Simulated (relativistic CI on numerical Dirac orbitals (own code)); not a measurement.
Sg XXXIII: sensitivity of the levels to the model

Base calculation: Dirac-Coulomb-Breit CI, orbitals from a KLI potential per configuration, model QED (radiative potential, 1s self-energy scaled to tabulated hydrogen-like ionisation energies), unscaled Slater integrals.

Configurations in the expansion (outside the closed core [Kr] 4d10 4f14): 5s²5p⁶5d⁶, 5s²5p⁶5d⁵5f, 5s²5p⁵5d⁷, 5s²5p⁶5d⁵6s, 5s²5p⁶5d⁵5g, 5s²5p⁵5d⁶5f, 5s5p⁶5d⁷, 5s²5p⁶5d⁴5f6s, 5s²5p⁶5d⁵6p, 5s²5p⁵5d⁶5g, 5s5p⁶5d⁶5f, 5s²5p⁶5d⁴6s6p, 5s²5p⁶5d⁵7s, 5s5p⁶5d⁶6s, 5p⁶5d⁷6p, 5s²5p⁶5d⁴6s², 5s²5p⁶5d³5f6s², 5s²5p⁶5d³5g6s², 5s²5p⁵5d⁴5f6s², 5p⁶5d⁸, 5p⁵5d⁹, 5p⁵5d⁸5f. Double excitations out of closed p, d and f shells are left out; levels of such configurations are missing from the list, as are those of other unlisted configurations, and high levels can miss mixing partners. These lack a partner that the ground configuration has and come out too high: 5s²5p⁵5d⁶5g.

The lowest level and the first level of each name with at least 55 % of one term (blank where a level has no safe partner in the second run):

| Level | Base (cm⁻¹) | Shift (cm⁻¹) |
| --- | --- | --- |
| 5s²5p⁶5d⁶ ³F4 | 0 | 0 |
| 5s²5p⁶5d⁶ ³P0 | 70731 | -328 |
| 5s²5p⁶5d⁶ ⁵D3 | 197363 | +3291 |
| 5s²5p⁶5d⁶ ³G5 | 220711 | +3630 |
| 5s²5p⁶5d⁶ ³H6 | 221742 | +3861 |
| 5s²5p⁶5d⁶ ³P1 | 276121 | +3055 |
| 5s²5p⁶5d⁶ ³F3 | 281921 | +3218 |
| 5s²5p⁶5d⁶ ⁵D2 | 411926 | +6503 |
| 5s²5p⁶5d⁶ ⁵D0 | 420244 | +6353 |
| 5s²5p⁶5d⁶ ³H5 | 438179 | +7028 |
| 5s²5p⁶5d⁶ ¹I6 | 447655 | +7287 |
| 5s²5p⁶5d⁶ ¹D2 | 551447 | +6392 |
| 5s²5p⁶5d⁶ ¹S0 | 598189 | +6209 |
| 5s²5p⁵5d⁷ ⁵G°6 | 1380214 | +6052 |
| 5s²5p⁵5d⁷ ³P°0 | 1400961 | +5515 |
| 5s²5p⁵5d⁷ ⁵G°5 | 1593322 | +9213 |

At this charge energies of transitions that change n are usually good to better than 1 %, and those within a shell (Δn = 0) to a few per cent. Terms inside the open d or f shell come out 10 to 20 % too wide with unscaled integrals.

(1) One thing was changed in a second run, which moved the levels as shown. Which?
A. Breit term removed
B. only the first 3 configurations
C. QED terms removed
D. configuration mixing switched off

Results:

(1) A. Breit term removed. The Breit term mainly narrows fine-structure intervals, so removing it widens them.

LS names give the leading component of a level, which can be under half, so a name can repeat, a term be missing and a line seem to break the LS rules.

Of two timed runs behind this, the shorter took 9.8 s of wall time and the longer 12 s, on one thread of Intel Xeon 6975P-C (Granite Rapids). The hosts were shared, so the times are rough.
